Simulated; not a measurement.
All-electron atom: the actinium ion Ac+ in [Rn] 7s1 6f1 (not the ground configuration).

All-electron calculation, scalar-relativistic Kohn-Sham, r2SCAN, spin-polarised, spherical densities, finite nucleus; open shells are filled with parallel spins first (spin-orbit coupling, left out, can overturn this in heavy ions); meta-GGA in the generalised Kohn-Sham scheme; Fermi nuclear charge, rms radius 5.6697 fm. Program: a radial shooting solver on a logarithmic mesh with Libxc functionals.

Energy parts (eV):
part                       energy
total                  -699171.11
kinetic                 810802.48
electron-nucleus      -1759096.78
Hartree                 261229.00
exchange-correlation    -12105.82

Orbitals (lengths in bohr, moments of r in powers of bohr; <r^-3> diverges for s and p1/2; r(max) is where P^2 peaks):
[
 {"orbital": "1s up", "occ.": "1", "eigenvalue (eV)": "-107124.4", "<r^-3>": "-", "r(max)": "0.008616", "<r^2>": "0.0002873"},
 {"orbital": "1s down", "occ.": "1", "eigenvalue (eV)": "-107124.3", "<r^-3>": "-", "r(max)": "0.008616", "<r^2>": "0.0002873"},
 {"orbital": "2s up", "occ.": "1", "eigenvalue (eV)": "-19820.43", "<r^-3>": "-", "r(max)": "0.05078", "<r^2>": "0.004310"},
 {"orbital": "2s down", "occ.": "1", "eigenvalue (eV)": "-19820.42", "<r^-3>": "-", "r(max)": "0.05078", "<r^2>": "0.004310"},
 {"orbital": "2p up", "occ.": "3", "eigenvalue (eV)": "-16651.70", "<r^-3>": "41320", "r(max)": "0.04302", "<r^2>": "0.003792"},
 {"orbital": "2p down", "occ.": "3", "eigenvalue (eV)": "-16651.69", "<r^-3>": "41320", "r(max)": "0.04302", "<r^2>": "0.003792"},
 {"orbital": "3s up", "occ.": "1", "eigenvalue (eV)": "-4964.772", "<r^-3>": "-", "r(max)": "0.1434", "<r^2>": "0.02757"},
 {"orbital": "3s down", "occ.": "1", "eigenvalue (eV)": "-4964.763", "<r^-3>": "-", "r(max)": "0.1434", "<r^2>": "0.02757"},
 {"orbital": "3p up", "occ.": "3", "eigenvalue (eV)": "-4073.914", "<r^-3>": "9917", "r(max)": "0.1454", "<r^2>": "0.02924"},
 {"orbital": "3p down", "occ.": "3", "eigenvalue (eV)": "-4073.905", "<r^-3>": "9917", "r(max)": "0.1454", "<r^2>": "0.02924"},
 {"orbital": "3d up", "occ.": "5", "eigenvalue (eV)": "-3257.585", "<r^-3>": "1131", "r(max)": "0.1188", "<r^2>": "0.02433"},
 {"orbital": "3d down", "occ.": "5", "eigenvalue (eV)": "-3257.577", "<r^-3>": "1131", "r(max)": "0.1188", "<r^2>": "0.02433"},
 {"orbital": "4s up", "occ.": "1", "eigenvalue (eV)": "-1249.949", "<r^-3>": "-", "r(max)": "0.3203", "<r^2>": "0.1286"},
 {"orbital": "4s down", "occ.": "1", "eigenvalue (eV)": "-1249.933", "<r^-3>": "-", "r(max)": "0.3203", "<r^2>": "0.1286"},
 {"orbital": "4p up", "occ.": "3", "eigenvalue (eV)": "-957.4402", "<r^-3>": "2555", "r(max)": "0.3406", "<r^2>": "0.1488"},
 {"orbital": "4p down", "occ.": "3", "eigenvalue (eV)": "-957.4237", "<r^-3>": "2555", "r(max)": "0.3406", "<r^2>": "0.1488"},
 {"orbital": "4d up", "occ.": "5", "eigenvalue (eV)": "-647.3713", "<r^-3>": "263.8", "r(max)": "0.3444", "<r^2>": "0.1638"},
 {"orbital": "4d down", "occ.": "5", "eigenvalue (eV)": "-647.3528", "<r^-3>": "263.8", "r(max)": "0.3444", "<r^2>": "0.1637"},
 {"orbital": "4f up", "occ.": "7", "eigenvalue (eV)": "-314.3573", "<r^-3>": "57.58", "r(max)": "0.3027", "<r^2>": "0.1689"},
 {"orbital": "4f down", "occ.": "7", "eigenvalue (eV)": "-314.3381", "<r^-3>": "57.58", "r(max)": "0.3027", "<r^2>": "0.1689"},
 {"orbital": "5s up", "occ.": "1", "eigenvalue (eV)": "-277.3807", "<r^-3>": "-", "r(max)": "0.6750", "<r^2>": "0.5729"},
 {"orbital": "5s down", "occ.": "1", "eigenvalue (eV)": "-277.3487", "<r^-3>": "-", "r(max)": "0.6751", "<r^2>": "0.5728"},
 {"orbital": "5p up", "occ.": "3", "eigenvalue (eV)": "-189.2613", "<r^-3>": "566.3", "r(max)": "0.7484", "<r^2>": "0.7280"},
 {"orbital": "5p down", "occ.": "3", "eigenvalue (eV)": "-189.2187", "<r^-3>": "566.4", "r(max)": "0.7484", "<r^2>": "0.7277"},
 {"orbital": "5d up", "occ.": "5", "eigenvalue (eV)": "-92.2820", "<r^-3>": "46.46", "r(max)": "0.8559", "<r^2>": "1.051"},
 {"orbital": "5d down", "occ.": "5", "eigenvalue (eV)": "-92.2020", "<r^-3>": "46.51", "r(max)": "0.8557", "<r^2>": "1.050"},
 {"orbital": "6s up", "occ.": "1", "eigenvalue (eV)": "-51.9716", "<r^-3>": "-", "r(max)": "1.467", "<r^2>": "2.866"},
 {"orbital": "6s down", "occ.": "1", "eigenvalue (eV)": "-51.8928", "<r^-3>": "-", "r(max)": "1.468", "<r^2>": "2.872"},
 {"orbital": "6p up", "occ.": "3", "eigenvalue (eV)": "-30.8994", "<r^-3>": "91.08", "r(max)": "1.742", "<r^2>": "4.271"},
 {"orbital": "6p down", "occ.": "3", "eigenvalue (eV)": "-30.7844", "<r^-3>": "91.97", "r(max)": "1.741", "<r^2>": "4.187"},
 {"orbital": "7s up", "occ.": "1", "eigenvalue (eV)": "-11.5618", "<r^-3>": "-", "r(max)": "3.487", "<r^2>": "16.19"},
 {"orbital": "7s down", "occ.": "0", "eigenvalue (eV)": "-9.1881", "<r^-3>": "-", "r(max)": "3.377", "<r^2>": "15.76"},
 {"orbital": "6f up", "occ.": "1", "eigenvalue (eV)": "-2.4829", "<r^-3>": "0.1244", "r(max)": "7.675", "<r^2>": "81.72"}
]

The highest occupied level is 6f up at -2.483 eV. The configuration is held as typed, so some empty levels lie below it. Summed over all electrons, <r^2> = 150.7 bohr^2, which gives a Langevin (diamagnetic) susceptibility term of -119 x 10^-6 cm^3/mol. The electron density at the nucleus is 5.308e+06 e/bohr^3 (large components only). The density falls to 0.001 e/bohr^3 at r = 4.76 bohr. Spin moment in Bohr magnetons: 2.

Time and hardware: the calculation behind this took 0.31 s of wall time on one thread (processor not recorded).
